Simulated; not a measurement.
Species: CaCl2 (charge 0, triplet). 
Geometry from a B3LYP-D3(BJ)/def2-TZVP optimisation:
```
Ca
Cl 1 2.6455
Cl 1 2.6455 2 60.89
```
Charge 0, spin multiplicity 3.

Basis-set convergence of Hartree-Fock and CCSD(T) correlation energies (hartree) with the program. Cores are frozen in MP2, double hybrids, RPA and coupled cluster. Open shells: UHF or UKS. Spin-orbit coupling is left out. The frozen core is the preceding noble-gas configuration, with the filled d and f shells of earlier blocks. The outer core of K, Ca and their heavier congeners is not correlated, a term that matters for these elements. Non-relativistic.

```json
[
 {"basis": "def2-SVPD", "functions": "81", "E(HF)": "-1595.45902", "E(corr, CCSD(T))": "-0.33509"},
 {"basis": "def2-TZVPPD", "functions": "138", "E(HF)": "[?]", "E(corr, CCSD(T))": "[?]"}
]
```

Task: Some entries are withheld; supply them.

Result: 
- def2-TZVPPD, E(HF): -1595.83846
- def2-TZVPPD, E(corr, CCSD(T)): -0.44429
